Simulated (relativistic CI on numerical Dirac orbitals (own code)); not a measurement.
Electric-dipole lines of Ds LXXV

Calculated at this level of theory: Dirac-Coulomb-Breit CI, separate exchange-only KLI orbitals for each configuration, model QED (radiative potential, 1s self-energy scaled to tabulated hydrogen-like ionisation energies), unscaled Slater integrals (own radial code, finite nucleus).

CI space (outside the closed core [Ar] 3d10): 4s²4p⁶, 4s²4p⁵4d, 4s²4p⁵4f, 4s4p⁶4d, 4s4p⁶4f, 4s²4p⁵5s, 4p⁶4d², 4p⁵4d³, 4p⁵4d²4f, 4p⁵4d²5s, 4p⁶4f², 4p⁵4d4f², 4p⁵4f³, 4p⁵4f²5s. Double excitations out of closed p, d and f shells are left out; levels of such configurations are missing from the list, as are those of other unlisted configurations, and high levels can miss mixing partners.

```tsv
λ vac (Å)	Lower	Upper	A (s⁻¹)	log gf	S velocity/length
6.6297	4s²4p⁶ ¹S0 [1]	4s²4p⁵5s ¹P°1 [33]	4.93e+13	-0.01	0.96
10.688	4s²4p⁶ ¹S0 [1]	4s²4p⁵4d ³D°1 [19]	4.03e+13	0.32	0.89
11.461	4s²4p⁵4d ¹D°2 [7]	4s4p⁶4d ¹D2 [25]	1.73e+13	0.23	0.94
11.471	4s²4p⁵4d ³P°0 [2]	4s4p⁶4d ³D1 [22]	8.14e+12	-0.32	0.90
11.498	4s²4p⁵4f ³D1 [10]	4s4p⁶4f ³F°2 [30]	1.19e+13	0.07	1.00
11.541	4s²4p⁵4d ³F°3 [4]	4s4p⁶4d ³D2 [23]	3.00e+13	0.48	0.98
11.544	4s²4p⁵4f ¹F3 [15]	4s4p⁶4f ¹F°3 [35]	1.58e+13	0.35	0.97
11.558	4s²4p⁵4f ³G4 [11]	4s4p⁶4f ³F°3 [31]	2.82e+13	0.60	0.93
11.558	4s²4p⁵4f ³G5 [14]	4s4p⁶4f ³F°4 [34]	2.73e+13	0.69	0.92
11.559	4s²4p⁵4d ³D°3 [8]	4s4p⁶4d ¹D2 [25]	1.34e+13	0.13	0.97
11.568	4s²4p⁵4d ³F°4 [6]	4s4p⁶4d ³D3 [24]	2.69e+13	0.58	0.99
11.571	4s²4p⁵4d ³D°2 [5]	4s4p⁶4d ³D2 [23]	1.11e+13	0.05	0.94
11.590	4s²4p⁵4d ³P°1 [3]	4s4p⁶4d ³D1 [22]	1.88e+13	0.06	0.93
11.611	4s²4p⁵4f ³F4 [16]	4s4p⁶4f ¹F°3 [35]	1.16e+13	0.22	0.94
11.613	4s²4p⁵4f ³D2 [12]	4s4p⁶4f ³F°2 [30]	1.55e+13	0.20	1.00
11.616	4s²4p⁵4f ¹D2 [17]	4s4p⁶4f ¹F°3 [35]	1.45e+13	0.31	0.99
11.624	4s²4p⁵4f ³F3 [13]	4s4p⁶4f ³F°3 [31]	1.15e+13	0.21	1.00
11.642	4s²4p⁵4d ³D°2 [5]	4s4p⁶4d ³D1 [22]	1.79e+13	0.04	0.98
11.664	4s²4p⁵4f ³F3 [13]	4s4p⁶4f ³F°2 [30]	1.35e+13	0.14	0.94
11.689	4s²4p⁵4f ³F4 [16]	4s4p⁶4f ³F°4 [34]	1.20e+13	0.35	1.00
11.718	4s²4p⁵4d ³D°3 [8]	4s4p⁶4d ³D3 [24]	1.18e+13	0.23	0.96
11.905	4s²4p⁵4d ¹P°1 [9]	4s4p⁶4d ¹D2 [25]	1.19e+13	0.10	1.01
24.678	4p⁵4d³ ³F°3 [47]	4p⁵4d²4f ³G4 [138]	3.81e+12	0.50	0.99
24.939	4s²4p⁵4d ³P°1 [3]	4s²4p⁵4f ³D2 [12]	1.22e+12	-0.24	0.93
24.945	4s²4p⁵4d ³D°2 [5]	4s²4p⁵4f ³F3 [13]	1.61e+12	0.02	0.98
24.999	4s²4p⁵4d ³F°2 [18]	4s²4p⁵4f ³G3 [26]	1.95e+12	0.11	1.01
25.114	4s²4p⁵4d ³F°3 [4]	4s²4p⁵4f ³G4 [11]	1.96e+12	0.22	1.03
25.192	4s4p⁶4d ³D2 [23]	4s4p⁶4f ³F°3 [31]	1.94e+12	0.11	0.96
25.450	4p⁶4d² ³F3 [40]	4p⁵4d³ ³F°3 [101]	3.68e+12	0.40	0.86
25.505	4s²4p⁶ ¹S0 [1]	4s²4p⁵4d ¹P°1 [9]	5.41e+12	0.20	0.76
25.540	4p⁶4d² ³F4 [48]	4p⁵4d³ ³D°3 [133]	4.83e+12	0.52	0.88
25.618	4p⁶4d² ³P2 [41]	4p⁵4d³ ³D°2 [102]	4.65e+12	0.36	0.89
25.619	4p⁶4d² ¹G4 [42]	4p⁵4d³ ¹F°3 [106]	4.40e+12	0.48	0.91
25.748	4p⁶4d² ¹G4 [42]	4p⁵4d³ ¹G°4 [104]	5.38e+12	0.68	0.81
25.801	4p⁶4d² ³F3 [40]	4p⁵4d³ ³D°2 [99]	4.27e+12	0.33	0.91
25.844	4p⁶4d² ³F2 [38]	4p⁵4d³ ³G°3 [71]	5.13e+12	0.56	0.91
25.857	4p⁶4d² ³F2 [38]	4p⁵4d³ ³F°2 [70]	4.88e+12	0.39	0.88
26.102	4p⁶4d² ³F4 [48]	4p⁵4d³ ³F°4 [126]	4.61e+12	0.63	0.84
26.778	4p⁶4d² ¹G4 [42]	4p⁵4d³ ¹H°5 [97]	2.05e+12	0.38	0.92
31.422	4s²4p⁵4d ¹D°2 [7]	4s²4p⁵4f ¹F3 [15]	8.98e+11	-0.03	0.91
31.454	4s4p⁶4d ³D3 [24]	4s4p⁶4f ³F°4 [34]	9.70e+11	0.11	0.95
31.458	4s²4p⁵4d ³P°2 [20]	4s²4p⁵4f ³D3 [28]	1.22e+12	0.10	0.88
31.526	4s²4p⁵4d ³F°4 [6]	4s²4p⁵4f ³G5 [14]	1.07e+12	0.25	1.05
31.662	4s²4p⁵4d ³D°3 [8]	4s²4p⁵4f ³F4 [16]	9.70e+11	0.12	0.97
31.739	4s²4p⁵4d ³F°3 [21]	4s²4p⁵4f ³G4 [29]	1.05e+12	0.15	1.01
```

Terms are leading LS components. Brackets give the number of a level in order of energy, since labels repeat. The list gives strong lines, with weight on those to low levels, among the lowest 200 of 1737 levels, so that lines to higher ones, which can be the strongest, are missing. Levels whose partners in the same complex of configurations lie outside the list can be far off, and so can their lines. Rates are taken at the computed energies, electric ones in the length gauge. A velocity-to-length ratio far from 1 marks an uncertain rate.

At this charge energies of transitions that change n are usually good to better than 1 %, and those within a shell (Δn = 0) to a few per cent.

Task: From the table, what is the radiative lifetime of 4s4p⁶4d ¹D2?

Result: The listed rates from this level add up to about 4.26e+13 s⁻¹, 99 % of its decay; with all channels τ = 2.31e-14 s.

LS names give the leading component of a level, which can be under half, so a name can repeat, a term be missing and a line seem to break the LS rules.

Time and hardware: the run behind this took 1.3 s of wall time on one thread of Arm Neoverse V1. The host was shared, so the time is rough.
